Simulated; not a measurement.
Program: an electronic-structure code.

Input file:

```yaml
crystal:
  periodic: [false, false, false]
  atoms:
    - { symbol: "N", position_ang: [-1.30357, 1.195799, 1.166452] }
    - { symbol: C, position_ang: [-0.438336, 0.240706, 0.50006] }
    - { symbol: C, position_ang: [-0.645158, -1.108077, 0.519918] }
    - { symbol: Si, position_ang: [0.50456, -2.390552, -0.175316] }
    - { symbol: Si, position_ang: [1.025387, 1.144604, -0.290016] }
    - { symbol: S, position_ang: [0.258083, 3.114787, -0.691393] }
    - { symbol: H, position_ang: [-1.225448, 2.1322, 0.637782] }
    - { symbol: H, position_ang: [-2.313236, 0.872589, 1.174841] }
    - { symbol: H, position_ang: [-1.570366, -1.468411, 1.007401] }
    - { symbol: H, position_ang: [0.241642, -2.646235, -1.590334] }
    - { symbol: H, position_ang: [1.892783, -1.958147, -0.060514] }
    - { symbol: H, position_ang: [0.343395, -3.64975, 0.540985] }
    - { symbol: H, position_ang: [2.155494, 1.283668, 0.621768] }
    - { symbol: H, position_ang: [1.462016, 0.480654, -1.514649] }
    - { symbol: H, position_ang: [-0.409246, 2.705465, -1.817586] }
basis:
  gaussian: { orbitals: STO-3G }
hamiltonian:
  xc: revpbe
  dispersion: d4
neb:
  order_check: false
  images: 5
  f_tol: 0.05
  max_iterations: 8
  spring: { min: 2.0, max: 10.0 }
  final_atoms:
    - { symbol: "N", position_ang: [-1.47487573, 1.17169174, 0.82688569] }
    - { symbol: C, position_ang: [-0.54178443, 0.19746281, 0.29284036] }
    - { symbol: C, position_ang: [-0.66023173, -1.14658834, 0.49784571] }
    - { symbol: Si, position_ang: [0.56903715, -2.43437482, -0.02492474] }
    - { symbol: Si, position_ang: [0.86831045, 1.07136814, -0.62553682] }
    - { symbol: S, position_ang: [0.13089189, 3.0644983, -0.96391989] }
    - { symbol: H, position_ang: [-1.43930035, 2.04102065, 0.18950907] }
    - { symbol: H, position_ang: [-2.46311457, 0.79022724, 0.86063348] }
    - { symbol: H, position_ang: [-1.56317065, -1.49707678, 1.03228574] }
    - { symbol: H, position_ang: [0.11827242, -3.1646137, -1.20786681] }
    - { symbol: H, position_ang: [1.84745058, -1.81029922, -0.34380764] }
    - { symbol: H, position_ang: [0.77705879, -3.41021164, 1.03957174] }
    - { symbol: H, position_ang: [2.11368788, 1.09609608, 0.13766924] }
    - { symbol: H, position_ang: [1.10726713, 0.45248223, -1.92392894] }
    - { symbol: H, position_ang: [0.58850118, 3.5276173, 0.24214282] }
  initial_path: idpp
  optimiser: bfgs
```

Command:

```bash
$ dft run input.yaml --threads 1 --pin off --max-ram 2048MiB --backend cpu --events-out ev --progress --plain --runs-dir out
```

What happens when this is run?

The input was rejected before any iteration.

```
Error: YAML parse error: error: line 47 column 14: unknown variant `bfgs`, expected one of quadratic_models, fire, lbfgs
  --> <input>:47:14
   |
45 |     - { symbol: H, position_ang: [0.58850118, 3.5276173, 0.24214282] }
46 |   initial_path: idpp
47 |   optimiser: bfgs
   |              ^ unknown variant `bfgs`, expected one of quadratic_models, fire, lbfgs
```

Cost: the revPBE-D4/STO-3G path search behind this (15 atoms in its input) lasted 0.01 s of wall time on one thread of Arm Neoverse V1. The host was shared with other jobs. The program was a development build.
